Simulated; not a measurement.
The gradient vanishes at this geometry of Ge3H7 (point group Cs).

```xyz
10

Ge     0.8343     0.9091     1.6638
Ge    -0.9880     0.4377     0.1364
Ge    -0.5642    -1.2442    -1.5570
H      1.2958    -0.4005     2.3229
H      0.3557     1.8768     2.7583
H      2.0373     1.5441     0.9390
H     -1.5401     1.7386    -0.4937
H     -0.0967    -2.5415    -0.8781
H      0.5226    -0.7919    -2.5520
H     -1.8566    -1.5285    -2.3396
```
Charge 0, spin multiplicity 2.

Problem. Is this stationary point a minimum or a saddle point for PBE0/def2-TZVP, unrestricted? Give the evidence from the Hessian.

Solution. Minimum. Harmonic wavenumbers (cm⁻¹): 60, 61, 61, 225, 292, 316, 410, 433, 489, 511, 646, 781 (the lowest ones). At this point <S²> = 0.75.
